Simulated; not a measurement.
Task: Coulomb parameter of the 5f shell of the einsteinium ion Es+ in the model configuration [Rn] 5f9.5 6d1.5 7s1, as a second difference U = [E(n + 0.5) + E(n - 0.5) - 2 E(n)] / (0.5)^2 with all orbitals relaxed. "Bare": the charge of the atom changes with n. "Screened": the 6d shell takes up the change at fixed total charge, which measures U(5f,5f) + U(6d,6d) - 2 U(5f,6d). All-electron calculation, Dirac Kohn-Sham, PBE, spin-unpolarised, spherical densities, point nucleus; open shells are shared between the two j in proportion to 2j + 1. Program: a radial shooting solver on a logarithmic mesh with Libxc functionals. Estimate both.

Result: U(bare) = 12.980 eV, U(screened by 6d) = 3.219 eV, against the Slater integral F0(5f,5f) = 22.436 eV with frozen orbitals.

Cost: 5 timed runs behind this took 0.32 to 0.33 s of wall time each (median 0.32 s), on one thread (processor not recorded).
